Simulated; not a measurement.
Values are calculated unless marked as measured or tabulated.
Sr2+, configuration [Kr]. Code: a radial shooting solver on a logarithmic mesh with Libxc functionals. Model: scalar-relativistic Kohn-Sham, LDA (Slater exchange, Perdew-Wang correlation), spin-unpolarised, spherical densities, point nucleus.

Normalised radial functions P(r) = r R(r), r in bohr:

r              3s       4s
0.003769   0.2162   0.0820
0.004318   0.2410   0.0914
0.004907   0.2660   0.1008
0.005578   0.2926   0.1109
0.00639    0.3224   0.1222
0.007263   0.3514   0.1332
0.008321   0.3828   0.1451
0.009457   0.4122   0.1562
0.01075    0.4404   0.1668
0.01231    0.4678   0.1772
0.014      0.4897   0.1854
0.01603    0.5066   0.1918
0.01822    0.5144   0.1946
0.02071    0.5117   0.1935
0.02373    0.4944   0.1867
0.02697    0.4615   0.1740
0.0309     0.4056   0.1526
0.03512    0.3310   0.1240
0.03991    0.2334   0.0866
0.04573    0.1042   0.0372
0.05197   -0.0394  -0.0176
0.05955   -0.2104  -0.0826
0.06768   -0.3806  -0.1471
0.07692   -0.5482  -0.2102
0.08812   -0.7070  -0.2690
0.1002    -0.8195  -0.3093
0.1138    -0.8766  -0.3273
0.1304    -0.8567  -0.3141
0.1482    -0.7475  -0.2657
0.1698    -0.5293  -0.1741
0.193     -0.2341  -0.0539
0.2194     0.1280   0.0895
0.2513     0.5490   0.2492
0.2856     0.9343   0.3842
0.3273     1.2796   0.4849
0.3719     1.5023   0.5170
0.4227     1.6003   0.4736
0.4843     1.5629   0.3405
0.5505     1.4124   0.1429
0.6306     1.1684  -0.1200
0.7168     0.9035  -0.3850
0.8146     0.6451  -0.6318
0.9333     0.4109  -0.8385
1.061      0.2445  -0.9559
1.215      0.1261  -0.9871
1.381      0.0603  -0.9330
1.57       0.0255  -0.8159
1.799      0.0088  -0.6509
2.044      0.0027  -0.4858
2.342      0.0007  -0.3253
2.662      0.0001  -0.2036
3.025      0.0000  -0.1155
3.466      0.0000  -0.0562
3.939      0.0000  -0.0252
4.513      0.0000  -0.0092
5.129      0.0000  -0.0031

3s: eigenvalue -346.87 eV, 2 radial nodes at r = 0.0503, 0.210 bohr, <r> = 0.493 bohr, 90 % of the charge inside 0.732 bohr. 4s: eigenvalue -54.860 eV, 3 radial nodes at r = 0.0500, 0.203, 0.594 bohr, <r> = 1.35 bohr, 90 % of the charge inside 1.98 bohr.

Cost: the calculation behind this took 0.09 s of wall time on one thread (processor not recorded).
